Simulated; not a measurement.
**Molecular dynamics of BCl2H4NO**

Input:

```yaml
crystal:
  periodic: [false, false, false]
  atoms:
    - { symbol: B, position_ang: [-0.093436, 0.272019, 0.245669] }
    - { symbol: "N", position_ang: [-0.060322, 0.055476, 1.783366] }
    - { symbol: H, position_ang: [-0.739609, -0.626332, 2.13814] }
    - { symbol: H, position_ang: [0.86753, -0.147816, 2.172471] }
    - { symbol: Cl, position_ang: [1.502284, 0.062451, -0.592915] }
    - { symbol: Cl, position_ang: [-1.545482, -0.532478, -0.550574] }
    - { symbol: O, position_ang: [-0.425359, 1.832834, 0.424732] }
    - { symbol: H, position_ang: [-1.328702, 2.00316, 0.087184] }
    - { symbol: H, position_ang: [-0.435202, 1.397689, 1.500725] }
basis:
  gaussian: { orbitals: def2-SVP }
hamiltonian:
  xc: pbe
  dispersion: d4
md:
  timestep: 0.5
  n_steps: 200
  ensemble: nve
  temperature: 300.0
  initial_velocities: maxwell_boltzmann
  seed: 7964
```

Run as:

```bash
$ dft run input.yaml --threads 2 --pin off --max-ram 3072MiB --backend cpu --events-out ev --progress --plain --runs-dir out
```

It starts at the highest image of a converged band, a first-order saddle point between two minima.

Output, in part (step lines, the closing report, with atoms numbered from 0):

```
md step     0: t =     0.00 fs  T =   300.0 K  F+E_penalty+E_count = -29301.03970330 eV  E_kin = 0.271446 eV  conserved = -29300.76825730 eV  (28 SCF iters)
[... lines left out ...]
Total energy: -29301.08304298 eV, -1076.7949408422 hartree
Atom 0 at     0.051508    -0.299980     0.350222 Å, force    -0.705803     0.174738     0.096876 eV/Å
Atom 1 at     0.081571    -0.498667     1.734540 Å, force     2.232321     0.748543     0.021565 eV/Å
Atom 2 at    -0.720400    -0.739214     2.258176 Å, force    -1.337044    -0.363173     0.802897 eV/Å
Atom 3 at     0.911385    -0.222533     2.330995 Å, force    -1.060179    -0.498001    -0.977198 eV/Å
Atom 4 at     1.525950     0.101203    -0.522232 Å, force    -0.110814    -0.143090    -0.245615 eV/Å
Atom 5 at    -1.601142    -0.490191    -0.487148 Å, force     1.063217    -0.026429     0.306740 eV/Å
Atom 6 at    -0.555582     2.469907     0.150439 Å, force     0.503771     0.110031    -0.347446 eV/Å
Atom 7 at    -1.023010     1.806177    -0.396501 Å, force    -0.214795     0.164652     0.226603 eV/Å
Atom 8 at    -1.137990     2.655101     0.900234 Å, force    -0.370674    -0.167272     0.115580 eV/Å
Dipole moment:    -0.214038    -0.130205     0.694251 e Å
```

The steps, from the saved trajectory:

```tsv
time (fs)	T (K)	potential energy less start (eV)	conserved less start (meV/atom)
0	300	0.000	0.00
3	215	0.078	0.15
6	174	0.115	0.12
9	192	0.098	0.04
12	161	0.127	0.19
15	224	0.070	0.07
18	245	0.050	0.05
21	195	0.097	0.19
24	224	0.069	0.05
27	202	0.089	0.10
30	216	0.078	0.17
33	293	0.006	0.02
36	231	0.063	0.14
39	212	0.081	0.15
42	278	0.020	0.02
45	260	0.037	0.17
48	312	-0.010	0.09
51	335	-0.032	0.03
54	275	0.024	0.19
57	303	-0.002	0.07
60	333	-0.029	0.05
63	329	-0.024	0.19
66	373	-0.066	0.04
69	356	-0.050	0.07
72	331	-0.026	0.19
75	390	-0.081	0.02
78	333	-0.029	0.10
81	276	0.023	0.19
84	335	-0.032	0.02
87	312	-0.010	0.12
90	299	0.002	0.17
93	370	-0.063	0.02
96	349	-0.043	0.15
99	369	-0.062	0.13
```

The run went to its last step. The conserved energy stayed within 0.21 meV per atom of its start (net change 0.19 meV per atom), so the integration is sound. A run of 0.1 ps of so small a system gives no equilibrium averages. The orbitals stay closed-shell, which can raise the energy where a bond breaks towards radicals; this wasn't checked here.

Between its relaxed ends the band would form B1–O7, N2–H9 and break O7–H9. These pairs go: B1–O7 1.61 → 2.84 Å, N2–H9 1.42 → 3.48 Å, O7–H9 1.16 → 0.97 Å. In the last frame they stand as before the step (other bonds may differ from the relaxed reactants and products). It ends as BCl2H2N + H2O. Pairs count as bonded within 1.25 times the sum of covalent radii (0.12 Å more for H–H).

Last frame:

```xyz
9
Properties=species:S:1:pos:R:3
B 0.051 -0.300 0.350
N 0.082 -0.499 1.734
H -0.720 -0.739 2.258
H 0.911 -0.223 2.331
Cl 1.526 0.101 -0.522
Cl -1.601 -0.490 -0.487
O -0.556 2.470 0.150
H -1.023 1.806 -0.397
H -1.138 2.655 0.900
```

Run time: 5.5 min on 2 threads of Arm Neoverse V1, with other jobs on the host, peak memory 0.14 GiB.
